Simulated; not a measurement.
Reactions of CH$_{5}$BO$_{2}$S, SMILES `COB(O)S`.

Calculated with an electronic-structure code (gas phase, PBE0-D4/def2-TZVP geometries, no zero-point term in ΔE). CBS: MP2 limit from def2 TZ/QZ plus the TZ coupled-cluster correction, frozen cores. This one scheme is used for every species. Functionals use def2-TZVPP. def2 core potentials past Kr. For Ge, In, Ta outer-core shells are correlated without core-valence functions, which leaves a few kJ/mol of doubt a bond. Scalar relativity is left out up to krypton. Each species was taken in one conformer, which may not be the lowest.

```
                                                                   reaction  ωB97M-V (kcal/mol)  PBE0-D4 (kcal/mol)  CCSD(T)/CBS(def2) (kcal/mol)
                                          `COB(O)S` + H₂O → `COB(O)O` + H₂S               -15.6               -13.9                         -14.3
`COB(O)S` + `[CH3][GeH]([SiH3])[Cl]` → `OB(S)Cl` + `C[O][GeH]([CH3])[SiH3]`                23.5                23.1                          22.8
                                       `COB(O)S` + CH₃OH → `COB(O)OC` + H₂S               -15.8               -14.0                         -15.4
 `COB(O)S` + `[NH]=[Ta]([F])([F])[F]` → `C[N]=[Ta]([F])([F])[F]` + `OB(O)S`                -6.8                -8.5                          -7.9
                                      `COB(O)S` + ethane → `CCB(O)OC` + H₂S                14.4                15.5                          14.6
                       `COB(O)S` + `[NH2][InH2]` → `C[NH][InH2]` + `OB(O)S`                -0.3                -1.2                          -1.2
              `COB(O)S` + `C[CH](C)[Ge][F]` → `COB(O)C(C)C` + `[F][Ge][SH]`               -15.0               -15.2                         -14.0
                                              `COB(O)S` + H₂ → `COBS` + H₂O                24.5                23.4                          23.1
```

Largest T1 diagnostic: 0.019, for `[NH]=[Ta]([F])([F])[F]`.

Wall-clock times of runs on species here (2 to 18 atoms): PBE0-D4/def2-TZVPP single point (21 runs), 0.05 to 13 s each on 2 to 4 threads, plus one NVIDIA H100 GPU for 2 of the runs; PBE0-D4/def2-TZVP vibrational analysis (18 runs), 0.15 s to 4.6 min each on 2 to 4 threads, plus one NVIDIA H100 GPU for one of the runs. They ran on various AMD EPYC, Arm Neoverse and Intel Xeon processors (where recorded). Some hosts and some GPUs were shared with other jobs. The program was a development build.
